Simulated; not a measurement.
Bk28+, 69 electrons, occupied as [Xe] 4f14 5d1.

Calculated with a radial shooting solver on a logarithmic mesh with Libxc functionals: Dirac Kohn-Sham, exchange-only PBE, spin-unpolarised, spherical densities, finite nucleus; open shells fill j = l - 1/2 first; Fermi nuclear charge, rms radius 5.82 fm (estimated from 0.836 A^(1/3) + 0.57 fm).

Energy parts (hartree):
| part | energy |
|---|---|
| total | -31876.6571 |
| kinetic | 40280.4471 |
| electron-nucleus | -81430.4828 |
| Hartree | 9766.5688 |
| exchange | -493.1902 |

Orbitals (lengths in bohr, moments of r in powers of bohr):
orbital	occ.	eigenvalue (hartree)	<r>	<r^2>
1s1/2	2	-4868.326	0.01261	0.0002249
2s1/2	2	-950.9697	0.05202	0.003281
2p1/2	2	-920.8872	0.04176	0.002229
2p3/2	4	-737.2460	0.05269	0.003386
3s1/2	2	-264.6916	0.1357	0.02123
3p1/2	2	-250.7223	0.1269	0.01894
3p3/2	4	-207.7300	0.1465	0.02496
3d3/2	4	-185.6156	0.1258	0.01858
3d5/2	6	-177.1545	0.1315	0.02017
4s1/2	2	-89.24356	0.2922	0.09651
4p1/2	2	-82.78270	0.2892	0.09533
4p3/2	4	-71.11839	0.3261	0.1207
4d3/2	4	-60.85117	0.3197	0.1176
4d5/2	6	-58.72511	0.3302	0.1252
4f5/2	6	-45.23402	0.3120	0.1127
4f7/2	8	-44.64372	0.3169	0.1161
5s1/2	2	-39.35134	0.5715	0.3641
5p1/2	2	-36.58867	0.5832	0.3805
5p3/2	4	-33.09051	0.6414	0.4596
5d3/2	1	-28.80528	0.6695	0.5038
5d5/2	0	-28.18203	0.6850	0.5273

The highest occupied level is 5d3/2 at -783.83 eV. Summed over all electrons, <r^2> = 7.925 bohr^2, which gives a Langevin (diamagnetic) susceptibility term of -6.28 x 10^-6 cm^3/mol. The density falls to 0.001 e/bohr^3 at r = 1.47 bohr.

The run behind this took 0.15 s of wall time on one thread (processor not recorded).
